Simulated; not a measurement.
`[NH2][AlH][SiH2][SiH2]Cl` + `FCC=[Se]` → `[NH2][AlH][CH2]C=[Se]` + `F[SiH2][SiH2]Cl`  (redistribution)

Computed with an electronic-structure code on PBE0-D4/def2-TZVP structures; ΔE is electronic, products minus reactants. CCSD(T)/CBS adds triple-zeta CCSD(T) − MP2 to the extrapolated MP2 energy (def2 sets, frozen cores). This one scheme is used for every species. For Se outer-core shells are correlated without core-valence functions, which leaves a few kJ/mol of doubt a bond. Scalar relativity is left out up to krypton. One conformer a species, not always the lowest.

```json
{"species": "`[NH2][AlH][SiH2][SiH2]Cl`", "SCS-MP2/def2-TZVPP energy (Eh)": "-1338.70748"}
{"species": "`FCC=[Se]`", "SCS-MP2/def2-TZVPP energy (Eh)": "-2577.61236"}
{"species": "`[NH2][AlH][CH2]C=[Se]`", "SCS-MP2/def2-TZVPP energy (Eh)": "-2776.39485"}
{"species": "`F[SiH2][SiH2]Cl`", "SCS-MP2/def2-TZVPP energy (Eh)": "-1140.00892"}
```

Question: Work out ΔE.

Answer: ΔE = (-2776.39485) + (-1140.00892) − (-1338.70748) − (-2577.61236) = -0.08393 Eh = -220.4 kJ/mol. CCSD(T)/CBS gives -215.0 kJ/mol.

Largest T1 diagnostic among the species: 0.017.

From PBE to PBE0 (25 % exact exchange), in def2-TZVPP and without D4, ΔE moves by −6.5 kJ/mol.

Wall-clock times of runs on species here (7 to 12 atoms): PBE0-D4/def2-TZVPP single point (4 runs), 3.1 to 8 s each; PBE0-D4/def2-TZVP vibrational analysis (2 runs), 1.8 to 6.6 min each. They ran on 2 to 4 threads of various AMD EPYC and Arm Neoverse processors. The hosts were shared, and the program was a development build.
